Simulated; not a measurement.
Gas-phase electronic energies from the program, PBE0-D4/def2-TZVP geometries. CCSD(T)/CBS is the MP2 limit (def2-TZVPP, def2-QZVPP) plus CCSD(T) − MP2 in def2-TZVPP, frozen cores. This one scheme is used for every species. Functionals use def2-TZVPP. B3LYP here is the variant with VWN-RPA as its local correlation; programs differ in this. HSE06 is defined as in plane-wave codes. For Ge outer-core shells are correlated without core-valence functions, which leaves a few kJ/mol of doubt a bond. Scalar relativity is left out up to krypton.

`F[B](Cl)[GeH3]` + CH₄ → `C[B](Cl)[GeH3]` + H–F  (formal exchange of groups at a B–F bond)

```tsv
level	ΔE (kJ/mol)	difference from CCSD(T)/CBS
HSE06-D4	132.9	1.8
BHLYP-D4	144.2	13.1
PBE	139.4	8.3
BLYP	153.3	22.2
B3LYP	150.1	19.0
HSE06	136.7	5.6
HF/def2-TZVPP	155.5	24.4
CCSD/def2-TZVPP	137.6	6.5
HF/def2-QZVPP	155.9	24.8
MP2/CBS(def2)	127.7	-3.4
CCSD(T)/CBS	131.1	0
```

Largest T1 diagnostic among the species: 0.013.

From r2SCAN to r2SCAN0 (25 % exact exchange), in def2-TZVPP and without D4, ΔE moves by −3.4 kJ/mol. At CCSD(T), def2-SVP lies +26.5 kJ/mol from the extrapolated value and def2-TZVPP +5.1 kJ/mol. Leaving LDA and LC-ωPBE aside and taking each functional with its dispersion term where it has one, the values, not all of them listed here, spread over 15.9 kJ/mol, from revPBE-D4 to B97M-V. LDA lies −3.9 kJ/mol from PBE without D4.

CCSD(T)/CBS has its own doubt, a few kJ/mol and more with outer-core shells, so smaller differences from it don't rank the levels.

Wall times of runs on species here (2 to 10 atoms): revPBE-D4/def2-TZVPP single point (4 runs), 0.15 to 2 s each; CCSD(T)/def2-SVP single point (4 runs), 0.15 to 6 s each; B97M-V/def2-TZVPP single point (4 runs), 0.45 to 9.5 s each; PBE0-D4/def2-TZVP vibrational analysis (4 runs), 1.2 s to 2.2 min each. They ran on 2 to 4 threads of Arm Neoverse V1 (where recorded). Some hosts were shared with other jobs. The program was a development build.
